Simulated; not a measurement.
`C[O][Zn][OH]` + HCl → `C[O][Zn][Cl]` + H₂O  (ligand exchange at a Zn–O bond)

Program: an electronic-structure code. Geometries: PBE0-D4/def2-TZVP. ΔE: electronic, gas phase. CBS: MP2 limit from def2 TZ/QZ plus the TZ coupled-cluster correction, frozen cores. This one scheme is used for every species. Scalar relativity is left out up to krypton. Each species was taken in one conformer, which may not be the lowest.

| species | CCSD(T)/CBS(def2) energy (Eh) |
| --- | --- |
| `C[O][Zn][OH]` | -1969.20515 |
| HCl | -460.38127 |
| `C[O][Zn][Cl]` | -2353.24457 |
| H₂O | -76.37941 |

(1) Work out ΔE.

Largest T1 diagnostic among the species: 0.017.

Answers

(1) ΔE = (-2353.24457) + (-76.37941) − (-1969.20515) − (-460.38127) = -0.03756 Eh = -98.6 kJ/mol.

From PBE to PBE0 (25 % exact exchange), in def2-TZVPP and without D4, ΔE moves by −11.0 kJ/mol. In def2-TZVPP, CCSD(T) changes the Hartree–Fock value by +26.3 kJ/mol (the triples alone add +2.8 kJ/mol) and MP2 by +27.4 kJ/mol. At CCSD(T), def2-SVP lies +5.9 kJ/mol from the extrapolated value and def2-TZVPP +7.5 kJ/mol.

Wall-clock times of runs on species here (2 to 8 atoms): CCSD(T)/def2-SVP single point (2 runs), 0.1 to 0.15 s each on 2 threads; PBE0-D4/def2-TZVP vibrational analysis (4 runs), 0.8 to 81 s each on 2 to 4 threads. They ran on AMD EPYC 7R43 or Arm Neoverse V1 (where recorded). Some hosts were shared, and the program was a development build.
